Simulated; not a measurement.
Consider the ligand exchange at a B–O bond: `OB(O)CF` + NH₃ → `NB(O)CF` + H₂O.

Gas-phase electronic energies from the program, PBE0-D4/def2-TZVP geometries. CCSD(T)/CBS adds triple-zeta CCSD(T) − MP2 to the extrapolated MP2 energy (def2 sets, frozen cores). This one scheme is used for every species. One conformer a species, not always the lowest.

```json
{"species": "`OB(O)CF`", "MP2/def2-QZVPP energy (Eh)": "-315.37913"}
{"species": "NH₃", "MP2/def2-QZVPP energy (Eh)": "-56.47584"}
{"species": "`NB(O)CF`", "MP2/def2-QZVPP energy (Eh)": "-295.50452"}
{"species": "H₂O", "MP2/def2-QZVPP energy (Eh)": "-76.34932"}
```

Problem. Work out ΔE.

Solution. ΔE = (-295.50452) + (-76.34932) − (-315.37913) − (-56.47584) = 0.00113 Eh = +3.0 kJ/mol. CCSD(T)/CBS gives +3.6 kJ/mol.

Largest T1 diagnostic among the species: 0.012.

In def2-TZVPP, CCSD(T) changes the Hartree–Fock value by −6.0 kJ/mol (the triples alone add −0.3 kJ/mol) and MP2 changes it by −8.0 kJ/mol.

Wall-clock times of runs on species here: CCSD(T)/def2-TZVPP single point (4 runs), 0.3 s to 2.3 min each. They ran on 2 to 4 threads of various AMD EPYC and Arm Neoverse processors (where recorded). Some shared hosts; development build.
